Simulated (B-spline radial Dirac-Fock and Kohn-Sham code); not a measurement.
# Lr⁸³⁺: scattering cross sections and density moments

System: the Lr⁸³⁺ ion in the configuration [Ar] 3d2.

Input file task.json (cfg lists n, l and occupation; rrms is the nuclear radius in fm):

```json
{"items": [{
  "Z": 103,
  "q": 83,
  "cfg": [[1, 0, 2], [2, 0, 2], [2, 1, 6], [3, 0, 2], [3, 1, 6], [3, 2, 2]],
  "A": 266,
  "rrms": 5.9465,
  "do": ["scatter"],
  "s": [0.0, 0.08, 0.1, 0.12, 0.14, 0.16, 0.19, 0.23, 0.27, 0.32, 0.38, 0.45, 0.53, 0.63, 0.74, 0.88, 1.04, 1.23, 1.46, 1.73, 2.04, 2.42, 2.86],
  "pz": [0, 0.1, 0.2, 0.3, 0.4, 0.5, 0.6, 0.8, 1.0, 1.2, 1.4, 1.6, 1.8, 2.0, 2.5, 3.0, 4.0, 5.0, 7.0, 10.0, 15.0, 20.0, 30.0, 40.0, 60.0, 100.0],
  "hv_scatter": [2000, 5000, 17479.3, 30000, 50000, 100000, 200000, 500000]
}]}
```

Run with: `python xray_run.py task.json out`

Level of theory: Dirac-Fock orbitals of the configuration average with a finite nucleus; a radial B-spline solver.

- Sum of ⟨r⟩: 1.572 bohr
- Sum of ⟨r²⟩: 0.1852 bohr²
- Sum of ⟨1/r⟩: 695.95 per bohr
- Langevin diamagnetic susceptibility: -0.147 × 10⁻⁶ cm³/mol
- Lamb shielding (α²/3)Σ⟨1/r⟩: 12350 ppm

Coherent scattering is the Thomson cross section weighted by f₀², without anomalous dispersion; incoherent scattering is Klein-Nishina weighted by S. The Lamb formula is the non-relativistic shielding expression. Electron correlation is left out. A dash stands where the photon energy is too low for the impulse approximation behind that column.

```csv
hν (keV),coherent (b),incoherent (b),incoherent per electron (b)
2,265.6,–,–
5,263.2,–,–
17.4793,233.9,–,–
30,188.6,–,–
50,124.7,–,–
100,55.85,5.077,0.254
200,20.50,5.807,0.290
500,4.458,5.100,0.255
```

Incoherent scattering overtakes coherent scattering between 200 and 500 keV.

Values without a named source are computed, but for edge energies of neutral atoms, which are taken from tables.
